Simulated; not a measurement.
Program: an electronic-structure code.

input.yaml

```yaml
crystal:
  periodic: [false, false, false]
  atoms:
    - { symbol: B, position_ang: [-1.364238, -2.170411, 0.302147] }
    - { symbol: Si, position_ang: [0.052001, -0.928293, -0.202595] }
    - { symbol: F, position_ang: [0.744128, -0.848397, -1.663972] }
    - { symbol: Cl, position_ang: [-2.476567, -0.967804, -0.743559] }
    - { symbol: "N", position_ang: [0.427304, 0.538637, 0.534945] }
    - { symbol: Si, position_ang: [1.228942, 1.972478, -0.101405] }
    - { symbol: H, position_ang: [-1.645823, -2.12729, 1.434184] }
    - { symbol: H, position_ang: [-1.285985, -3.218335, -0.204867] }
    - { symbol: H, position_ang: [0.055412, 0.646844, 1.495012] }
    - { symbol: H, position_ang: [1.884342, 1.593251, -1.328892] }
    - { symbol: H, position_ang: [2.194626, 2.436082, 0.867722] }
    - { symbol: H, position_ang: [0.26286, 3.018037, -0.35462] }
basis:
  gaussian: { orbitals: STO-3G }
hamiltonian:
  xc: pbe0
  dispersion: d4
md:
  timestep: -0.5
  n_steps: 25
  ensemble: nvt_nose_hoover
  temperature: 300.0
  initial_velocities: maxwell_boltzmann
  seed: 256478
scf:
  lower_state_search: "off"
```

Launched with:

```bash
$ dft run input.yaml --threads 1 --pin off --max-ram 2048MiB --backend cpu --events-out ev --progress --plain --runs-dir out
```

**Question.** What does the program answer?

**Answer.** The program refused the input.

```
Error: invalid value for `md.timestep`: must be finite and > 0; got -0.5 fs
```

The PBE0-D4/STO-3G dynamics run behind this (12 atoms in its input) lasted 0.02 s of wall time on one thread of Arm Neoverse V2. The host was shared, and the program was a development build.
